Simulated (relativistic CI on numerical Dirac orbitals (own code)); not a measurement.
Level scheme of Hs XII

Computed by Dirac-Coulomb-Breit CI, separate exchange-only KLI orbitals for each configuration, QED by a radiative potential, unscaled Slater integrals (own radial code, finite nucleus).

Configurations in the expansion (outside the closed core [Xe] 4f14): 5d10.5f11.6s2.6p6, 5d10.5f13.6s2.6p4, 5d10.5f12.6s2.6p5, 5d10.5f11.6s2.6p5.6d, 5d10.5f13.6s.6p5, 5d10.5f13.6p6, 5d10.5f12.6s.6p6, 5d10.5f12.6s2.6p4.6d, 5d10.5f12.6s2.6p4.7s, 5d10.5f11.6s2.6p5.6f, 5d10.5f11.6s.6p6.6d, 5d10.5f11.6s2.6p5.7s, 5d10.5f12.6s2.6p4.7p, 5d10.5f10.6s2.6p6.7s, 5d9.5f12.6s2.6p6, 5d10.5f9.6s2.6p6.7s2, 5d10.5f12.6p6.7s. Levels of other configurations are missing.

| No. | Configuration | Term | J | E (eV) | % | Next component (%) | jj configuration (%) |
| --- | --- | --- | --- | --- | --- | --- | --- |
| 1 | 5f13.6p4(1D) | 2G° | 9/2 | 0.0000 | 49 | 38 4F° | 5f7/2^7 6p3/2^2 (99) |
| 2 | 5f13.6p4(3P) | 4G° | 11/2 | 0.0970 | 71 | 28 2H° | 5f7/2^7 6p3/2^2 (99) |
| 3 | 5f13.6p4(3P) | 2D° | 3/2 | 0.7132 | 63 | 22 2P° | 5f7/2^7 6p3/2^2 (99) |
| 4 | 5f13.6p4(1D) | 2F° | 7/2 | 0.7726 | 45 | 27 4D° | 5f7/2^7 6p3/2^2 (95) |
| 5 | 5f13.6p4(1D) | 2D° | 5/2 | 1.4910 | 47 | 24 2F° | 5f7/2^7 6p3/2^2 (97) |
| 6 | 5f13.6p4(1S) | 2F° | 7/2 | 4.2791 | 71 | 12 4F° | 5f7/2^7 6p3/2^2 (93) |
| 7 | 5f13.6p4(1D) | 2F° | 5/2 | 4.5339 | 35 | 20 4D° | 5f5/2^5 5f7/2^8 6p3/2^2 (99) |
| 8 | 5f13.6p4(3P) | 4D° | 3/2 | 5.0741 | 50 | 27 2D° | 5f5/2^5 5f7/2^8 6p3/2^2 (99) |
| 9 | 5f13.6p4(3P) | 4D° | 1/2 | 5.2738 | 73 | 27 2P° | 5f5/2^5 5f7/2^8 6p3/2^2 (99) |
| 10 | 5f13.6p4(3P) | 2G° | 9/2 | 5.4978 | 40 | 29 4G° | 5f5/2^5 5f7/2^8 6p3/2^2 (99) |
| 11 | 5f13.6p4(1D) | 2G° | 7/2 | 5.8926 | 40 | 28 4F° | 5f5/2^5 5f7/2^8 6p3/2^2 (89) |
| 12 | 5f13.6p4(1S) | 2F° | 5/2 | 9.2857 | 69 | 20 4F° | 5f5/2^5 5f7/2^8 6p3/2^2 (97) |
| 13 | 5f12(3H).6p5 | 4H° | 13/2 | 13.8594 | 70 | 22 2I° | 5f7/2^6 6p3/2^3 (96) |
| 14 | 5f12(3H).6p5 | 4I° | 15/2 | 14.0888 | 97 | 3 2K° | 5f7/2^6 6p3/2^3 (95) |
| 15 | 5f12(3H).6p5 | 4G° | 11/2 | 14.1539 | 48 | 38 2H° | 5f7/2^6 6p3/2^3 (93) |
| 16 | 5f12(1G).6p5 | 2G° | 9/2 | 14.3904 | 53 | 26 4F° | 5f7/2^6 6p3/2^3 (98) |
| 17 | 5f12(3F).6p5 | 4G° | 11/2 | 14.8177 | 52 | 43 2H° | 5f7/2^6 6p3/2^3 (97) |
| 18 | 5f12(3F).6p5 | 2D° | 5/2 | 15.1494 | 46 | 32 2F° | 5f7/2^6 6p3/2^3 (97) |
| 19 | 5f12(1G).6p5 | 2F° | 7/2 | 15.6437 | 37 | 28 4D° | 5f7/2^6 6p3/2^3 (95) |
| 20 | 5f12(1D).6p5 | 2P° | 1/2 | 16.5724 | 55 | 24 4D° | 5f7/2^6 6p3/2^3 (96) |
| 21 | 5f12(3H).6p5 | 2G° | 9/2 | 16.8861 | 60 | 17 4G° | 5f7/2^6 6p3/2^3 (92) |
| 22 | 5f12(1D).6p5 | 2F° | 7/2 | 17.3502 | 58 | 18 4D° | 5f7/2^6 6p3/2^3 (90) |
| 23 | 5f12(1D).6p5 | 2D° | 3/2 | 17.3815 | 32 | 31 2P° | 5f7/2^6 6p3/2^3 (89) |
| 24 | 5f12(3H).6p5 | 4H° | 11/2 | 18.0417 | 54 | 17 4I° | 5f5/2^5 5f7/2^7 6p3/2^3 (97) |
| 25 | 5f12(3H).6p5 | 4G° | 9/2 | 18.1428 | 49 | 24 2H° | 5f5/2^5 5f7/2^7 6p3/2^3 (99) |
| 26 | 5f12(1D).6p5 | 2D° | 5/2 | 18.3868 | 49 | 21 4F° | 5f7/2^6 6p3/2^3 (81) |
| 27 | 5f12(3H).6p5 | 4I° | 13/2 | 19.0321 | 65 | 33 2I° | 5f5/2^5 5f7/2^7 6p3/2^3 (97) |
| 28 | 5f12(3F).6p5 | 4D° | 3/2 | 19.3013 | 52 | 41 2D° | 5f5/2^5 5f7/2^7 6p3/2^3 (98) |
| 29 | 5f12(3H).6p5 | 2G° | 7/2 | 19.3246 | 42 | 23 4F° | 5f5/2^5 5f7/2^7 6p3/2^3 (97) |
| 30 | 5f12(3F).6p5 | 4F° | 9/2 | 19.4133 | 28 | 26 4H° | 5f5/2^5 5f7/2^7 6p3/2^3 (93) |
| 31 | 5f12(3H).6p5 | 4G° | 7/2 | 19.4630 | 30 | 24 2F° | 5f5/2^5 5f7/2^7 6p3/2^3 (94) |
| 32 | 5f12(3F).6p5 | 4D° | 5/2 | 19.6419 | 49 | 26 2F° | 5f5/2^5 5f7/2^7 6p3/2^3 (97) |
| 33 | 5f12(1G).6p5 | 2H° | 11/2 | 19.9392 | 50 | 22 4G° | 5f5/2^5 5f7/2^7 6p3/2^3 (94) |
| 34 | 5f12(3F).6p5 | 4G° | 9/2 | 19.9492 | 45 | 28 2G° | 5f5/2^5 5f7/2^7 6p3/2^3 (94) |
| 35 | 5f12(1G).6p5 | 2F° | 5/2 | 19.9498 | 31 | 24 2D° | 5f5/2^5 5f7/2^7 6p3/2^3 (86) |
| 36 | 5f12(3P).6p5 | 2S° | 1/2 | 20.7712 | 44 | 36 4D° | 5f5/2^5 5f7/2^7 6p3/2^3 (94) |
| 37 | 5f12(3F).6p5 | 4F° | 7/2 | 21.0807 | 33 | 23 4G° | 5f5/2^5 5f7/2^7 6p3/2^3 (93) |
| 38 | 5f12(3P).6p5 | 4S° | 3/2 | 21.3063 | 48 | 13 4P° | 5f5/2^5 5f7/2^7 6p3/2^3 (80) |
| 39 | 5f12(1I).6p5 | 2I° | 13/2 | 21.5579 | 71 | 22 2K° | 5f5/2^5 5f7/2^7 6p3/2^3 (98) |
| 40 | 5f12(1S).6p5 | 2P° | 3/2 | 21.7622 | 40 | 26 4D° | 5f7/2^6 6p3/2^3 (81) |
| 41 | 5f12(1I).6p5 | 2I° | 11/2 | 21.8063 | 64 | 31 2H° | 5f5/2^5 5f7/2^7 6p3/2^3 (91) |
| 42 | 5f12(3F).6p5 | 2G° | 7/2 | 21.9678 | 41 | 31 4D° | 5f5/2^5 5f7/2^7 6p3/2^3 (78) |
| 43 | 5f12(3F).6p5 | 2F° | 5/2 | 22.9864 | 36 | 21 2D° | 5f5/2^5 5f7/2^7 6p3/2^3 (83) |
| 44 | 5f12(3H).6p5 | 4H° | 7/2 | 23.2086 | 35 | 18 2G° | 5f5/2^4 5f7/2^8 6p3/2^3 (83) |
| 45 | 5f12(1I).6p5 | 2K° | 15/2 | 23.6340 | 97 | 3 4I° | 5f5/2^5 5f7/2^7 6p3/2^3 (95) |
| 46 | 5f12(1G).6p5 | 2G° | 9/2 | 23.6397 | 33 | 30 2H° | 5f5/2^4 5f7/2^8 6p3/2^3 (90) |
| 47 | 5f12(3P).6p5 | 4D° | 5/2 | 23.6487 | 52 | 36 4P° | 5f5/2^5 5f7/2^7 6p3/2^3 (98) |
| 48 | 5f12(3H).6p5 | 4G° | 5/2 | 24.3634 | 68 | 26 2F° | 5f5/2^4 5f7/2^8 6p3/2^3 (97) |
| 49 | 5f12(3P).6p5 | 2D° | 3/2 | 24.6096 | 49 | 18 4F° | 5f5/2^5 5f7/2^7 6p3/2^3 (79) |
| 50 | 5f12(1D).6p5 | 2P° | 1/2 | 24.7715 | 43 | 40 4D° | 5f5/2^4 5f7/2^8 6p3/2^3 (89) |
| 51 | 5f12(3H).6p5 | 2I° | 11/2 | 24.7795 | 49 | 26 4I° | 5f5/2^4 5f7/2^8 6p3/2^3 (93) |
| 52 | 5f12(1I).6p5 | 2H° | 9/2 | 24.9498 | 93 | 4 2G° | 5f5/2^5 5f7/2^7 6p3/2^3 (94) |
| 53 | 5f12(3P).6p5 | 2P° | 1/2 | 25.7521 | 72 | 18 4D° | 5f5/2^5 5f7/2^7 6p3/2^3 (91) |
| 54 | 5f12(1D).6p5 | 2P° | 3/2 | 25.8277 | 43 | 29 2D° | 5f5/2^4 5f7/2^8 6p3/2^3 (74) |
| 55 | 5f12(1D).6p5 | 2F° | 7/2 | 26.4158 | 45 | 20 2G° | 5f5/2^4 5f7/2^8 6p3/2^3 (92) |
| 56 | 5f12(1D).6p5 | 2D° | 5/2 | 27.4721 | 47 | 18 2F° | 5f5/2^4 5f7/2^8 6p3/2^3 (86) |
| 57 | 5d10.5f11.6s2.6p6 | 4I° | 15/2 | 30.1307 | 85 | 14 2K° | 5f7/2^5 (92) |
| 58 | 5d10.5f11.6s2.6p6 | 2G° | 9/2 | 32.0209 | 43 | 35 4F° | 5f7/2^5 (98) |
| 59 | 5f12(1S).6p5 | 2P° | 3/2 | 32.2928 | 68 | 9 4D° | 5f5/2^4 5f7/2^8 6p3/2^3 (86) |
| 60 | 5d10.5f11.6s2.6p6 | 2H° | 11/2 | 32.6374 | 53 | 31 4G° | 5f7/2^5 (89) |
| 61 | 5d10.5f11.6s2.6p6 | 2P° | 3/2 | 33.4020 | 33 | 33 2D° | 5f7/2^5 (91) |
| 62 | 5d10.5f11.6s2.6p6 | 4I° | 13/2 | 34.2217 | 95 | 4 2K° | 5f5/2^5 5f7/2^6 (97) |
| 63 | 5d10.5f11.6s2.6p6 | 2D° | 5/2 | 35.0085 | 54 | 24 4F° | 5f7/2^5 (80) |
| 64 | 5d10.5f11.6s2.6p6 | 4F° | 9/2 | 35.8568 | 36 | 35 2H° | 5f5/2^5 5f7/2^6 (95) |
| 65 | 5d10.5f11.6s2.6p6 | 4F° | 7/2 | 36.0497 | 44 | 30 2F° | 5f7/2^5 (63) |
| 66 | 5d10.5f11.6s2.6p6 | 4G° | 11/2 | 36.3412 | 48 | 36 4I° | 5f5/2^5 5f7/2^6 (84) |
| 67 | 5d10.5f11.6s2.6p6 | 2G° | 7/2 | 36.6443 | 39 | 31 4F° | 5f5/2^5 5f7/2^6 (79) |
| 68 | 5d10.5f11.6s2.6p6 | 4S° | 3/2 | 36.8241 | 48 | 25 4F° | 5f5/2^5 5f7/2^6 (96) |
| 69 | 5d10.5f11.6s2.6p6 | 2K° | 15/2 | 37.1923 | 68 | 17 2L° | 5f5/2^5 5f7/2^6 (88) |
| 70 | 5d10.5f11.6s2.6p6 | 4G° | 9/2 | 37.2195 | 55 | 10 4F° | 5f5/2^5 5f7/2^6 (73) |

Energies count from the lowest computed level; ° marks odd parity. Percentages are summed over parent terms; the parents shown are those of the largest component, closed shells are left out there. Filled j subshells are mostly left out of the jj labels.

The mean weight of the leading LS term, summed over parents, in these 70 levels is 53 %, and that of the leading jj configuration (from the same eigenvectors) 91 %, so jj coupling describes them better and the LS labels are nominal.

At this charge transitions that keep the count of f electrons are usually good to a few per cent. Levels and lines within the n = 5 or 6 shells can be off by up to 10 % or somewhat more, and those that change n by about 2 %, since core polarisation is missing. Levels that differ in their count of f electrons can be misplaced by several ten thousand cm⁻¹, since the correlation energy of f electrons is missing or only estimated; rates across such gaps can be off by orders of magnitude. The computed lowest level isn't the tabulated ground level, which NIST ASD gives as 5f11 4I°15/2; for such ions that label comes from theory and may be the wrong one.

LS names give the leading component of a level, which can be under half, so a name can repeat, a term be missing and a line seem to break the LS rules.

The calculation behind this took 34 s of wall time on one thread (processor not recorded).
